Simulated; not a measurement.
Species: At-. Configuration: [Rn].

Calculated with a radial shooting solver on a logarithmic mesh with Libxc functionals: scalar-relativistic Kohn-Sham, PBE, spin-unpolarised, spherical densities, point nucleus; hard spherical wall at 20 bohr.

Energy parts (eV):
part                       energy
total                  -622271.20
kinetic                 711423.46
electron-nucleus      -1560374.18
Hartree                 237872.80
exchange-correlation    -11193.27

Orbitals (lengths in bohr, moments of r in powers of bohr):
orbital	occ.	eigenvalue (eV)	<r^2>
1s	2	-95937.42	0.0003248
2s	2	-17386.09	0.004905
2p	6	-14780.04	0.004237
3s	2	-4236.386	0.03148
3p	6	-3497.328	0.03294
3d	10	-2779.551	0.02731
4s	2	-992.1397	0.1488
4p	6	-750.2002	0.1713
4d	10	-481.2713	0.1903
4f	14	-187.0754	0.2071
5s	2	-179.1145	0.6956
5p	6	-109.4182	0.9011
5d	10	-32.2218	1.450
6s	2	-12.1948	4.423
6p	6	-0.0421	9.925
7s	0	2.2948	152.4
6d	0	2.9091	189.2
5f	0	3.3969	205.5

The highest occupied level is 6p at -0.042 eV. The density falls to 0.001 e/bohr^3 at r = 5.06 bohr. The pressure on the wall is 0.00000467 GPa. Summed over all electrons, <r^2> = 96.39 bohr^2, which gives a Langevin (diamagnetic) susceptibility term of -76.3 x 10^-6 cm^3/mol.

Run time: the calculation behind this needed 0.19 s (wall time) on one thread (processor not recorded).
